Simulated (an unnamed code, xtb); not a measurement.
Relative energy of two isomers of CH2FOSi−

Structure a is `F[Si-]1CO1`, a singlet and structure b is `[O-]/[SiH]=C\F`, a singlet. Both are isolated ions in the gas phase, relaxed with B3LYP-D3(BJ)/def2-SVPD.

a (Å):

```xyz
6

C    -1.4509   -1.0366    1.0321
F    -3.5618    0.0398    2.5366
O    -2.5270   -0.7205    0.1145
Si   -3.2390   -1.3930    1.5981
H    -0.7539   -1.7996    0.6436
H    -0.9140   -0.1415    1.3903
```

b (Å):

```xyz
6

C    -0.0639    0.4758    0.3671
F    -0.3742    1.4842    1.2934
O    -0.6958   -2.2179    1.7303
Si   -0.2181   -1.2491    0.5822
H     0.2542   -1.8372   -0.7230
H     0.3104    0.9042   -0.5688
```

Runs give these differences E(b) − E(a): GFN2-xTB −33.1 kJ/mol; HF/STO-3G +356.8 kJ/mol (at GFN2-xTB geometries); r2SCAN-D4/def2-SVPD +160.3 kJ/mol (at GFN2-xTB geometries).

Problem. Estimate E(b) − E(a) at the level CCSD(T)/def2-SVPD + ΔMP2/def2-TZVPPD.

Solution. Calculated at CCSD(T)/def2-SVPD + ΔMP2/def2-TZVPPD: E(b) − E(a) = +149.9 kJ/mol, so structure a lies lower.

The same difference at several levels:

```csv
level,geometry,E(b) − E(a) (kJ/mol),departure from the last row (kJ/mol),"job, with rough time for the two"
GFN2-xTB,GFN2-xTB,−33.1,−183.0,optimisation
HF/STO-3G,GFN2-xTB,+356.8,+206.9,"single point, 0.2 s"
r2SCAN-D4/def2-SVPD,GFN2-xTB,+160.3,+10.4,"single point, 3 s"
B3LYP-D3(BJ)/def2-SVPD,B3LYP-D3(BJ)/def2-SVPD,+150.7,+0.8,"optimisation, 26 s"
HF/def2-SVPD,B3LYP-D3(BJ)/def2-SVPD,+159.7,+9.8,part of the CCSD(T) run
MP2/def2-SVPD,B3LYP-D3(BJ)/def2-SVPD,+151.4,+1.5,part of the CCSD(T) run
CCSD(T)/def2-SVPD,B3LYP-D3(BJ)/def2-SVPD,+155.6,+5.7,single point
CCSD(T)/def2-SVPD + ΔMP2/def2-TZVPPD,B3LYP-D3(BJ)/def2-SVPD,+149.9,,"single point, 22 s"
```

As drawn, b has 1 C=Si, 1 C–F, 1 Si–H in place of 1 F–Si, 1 C–Si, 1 C–O, 1 C–H. Structure a has a 3-membered ring, b no ring.

GFN2-xTB puts the two in the other order. The largest departure from CCSD(T)/def2-SVPD + ΔMP2/def2-TZVPPD is that of HF/STO-3G, 206.9 kJ/mol. The last row adds to CCSD(T) the change of the MP2 difference between the two basis sets, here −5.7 kJ/mol.

With harmonic frequencies from B3LYP-D3(BJ)/def2-SVPD (ideal gas, rigid rotor, one conformer each, 298.15 K, 1 atm): on the last row, ΔE + ΔZPE = +141.2, ΔH = +142.2, ΔG = +139.6 kJ/mol.

The correlated steps freeze 8 core orbitals. Mirror images aren't counted in ΔG. Codes used: unnamed code, xtb 6.7.1; the last row on 2 threads of Arm Neoverse V1 on a shared host.
